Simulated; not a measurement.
Reactions of `BOC(=C)[SiH3]`.

Computed with an electronic-structure code on PBE0-D4/def2-TZVP structures; ΔE is electronic, products minus reactants. CBS: MP2 limit from def2 TZ/QZ plus the TZ coupled-cluster correction, frozen cores. This one scheme is used for every species. Functionals use def2-TZVPP. def2 core potentials past Kr. For Sn outer-core shells are correlated without core-valence functions, which leaves a few kJ/mol of doubt a bond. One conformer a species, not always the lowest.

| reaction | r2SCAN-D4 (kJ/mol) | PBE0-D4 (kJ/mol) | CCSD(T)/CBS(def2) (kJ/mol) |
| --- | --- | --- | --- |
| `BOC(=C)[SiH3]` + `C=C[SiH2]N` → `C=C[SiH2]N[SiH3]` + `BOC=C` | -62 | -60 | -66 |
| `BOC(=C)[SiH3]` + `N[CH](F)[SnH3]` → `F[CH]([SiH3])[SnH3]` + `BOC(=C)N` | 5 | 6 | 12 |
| `BOC(=C)[SiH3]` + `C=NCO` → `C=NCO[SiH3]` + `BOC=C` | -99 | -92 | -98 |
| `BOC(=C)[SiH3]` + `N=CCl` → `B/N=C\Cl` + `C=C(O)[SiH3]` | 8 | 11 | 26 |
| `BOC(=C)[SiH3]` + `Cl[SiH]1N[SiH2]1` → `BN1[SiH2][SiH]1Cl` + `C=C(O)[SiH3]` | 24 | 23 | 27 |
| `BOC(=C)[SiH3]` + NH₃ → `BOC(=C)N` + SiH₄ | 21 | 22 | 36 |

Largest T1 diagnostic: 0.014, for `B/N=C\Cl`.

Wall-clock times of runs on species here (4 to 14 atoms): PBE0-D4/def2-TZVPP single point (16 runs), 0.45 to 6.5 s each; PBE0-D4/def2-TZVP vibrational analysis (12 runs), 7.5 s to 6.5 min each. They ran on 2 to 4 threads of various AMD EPYC, Arm Neoverse and Intel Xeon processors (where recorded). Some hosts were shared, and the program was a development build.
